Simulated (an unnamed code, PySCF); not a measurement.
Process, species as SMILES: C=CC=C [buta-1,3-diene] -> C=[C]C=C + H atom (the C-H bond at the site shown breaks; other sites are not compared here)
Geometries: B3LYP-D3(BJ)/def2-TZVP minima from the unnamed code, one conformer each, not searched for the lowest. Unstable Hartree-Fock reference: C=CC=C. Markedly spin-contaminated UHF reference, which strains HF, MP2 and, less, CCSD(T): C=[C]C=C.

Quantity: bond dissociation energy (0 K, with B3LYP-D3(BJ) harmonic zero-point energies from PySCF), in kcal/mol. Valence correlation only, unless marked. UHF or UKS for open shells. Spin-orbit coupling is left out. No relativistic terms. 

| level | program | bond dissociation energy (kcal/mol) |
|---|---|---|
| HF/STO-3G | unnamed code | 85.2 |
| HF/6-31G* | unnamed code | 71.0 |
| PBE-D4/def2-TZVPD | unnamed code + dftd4 | 92.0 |
| BLYP-D4/def2-TZVPD | unnamed code + dftd4 | 92.8 |
| BLYP/def2-TZVPD | unnamed code | 91.6 |
| r2SCAN-D3(BJ)/def2-TZVPD | unnamed code + dftd3 | 91.1 |
| PBE0/def2-TZVP | unnamed code | 92.7 |
| BHLYP-D3(BJ)/def2-TZVPD | unnamed code + dftd3 | 95.3 |
| TPSSh-D4/def2-TZVPD | PySCF + dftd4 | 95.1 |
| r2SCANh-D4/def2-TZVPD | unnamed code + dftd4 | 91.3 |
| r2SCAN0-D4/def2-TZVPD | unnamed code + dftd4 | 91.7 |
| HSE06-D3(BJ)/def2-TZVPD | unnamed code + dftd3 | 93.1 |
| wB97X-V/def2-TZVPD | unnamed code | 96.5 |
| B2GP-PLYP-D3(BJ)/def2-TZVPD | unnamed code + dftd3 | 97.6 |
| MP2/6-31G | unnamed code | 98.4 |
| MP2/aug-cc-pVDZ | unnamed code | 105.7 |
| SCS-MP2/STO-3G | unnamed code | 131.0 |
| SCS-MP2/cc-pVTZ | unnamed code | 111.1 |
| CCSD/6-31G | unnamed code | 89.1 |
| CCSD(T)/cc-pVDZ | unnamed code | 97.1 |
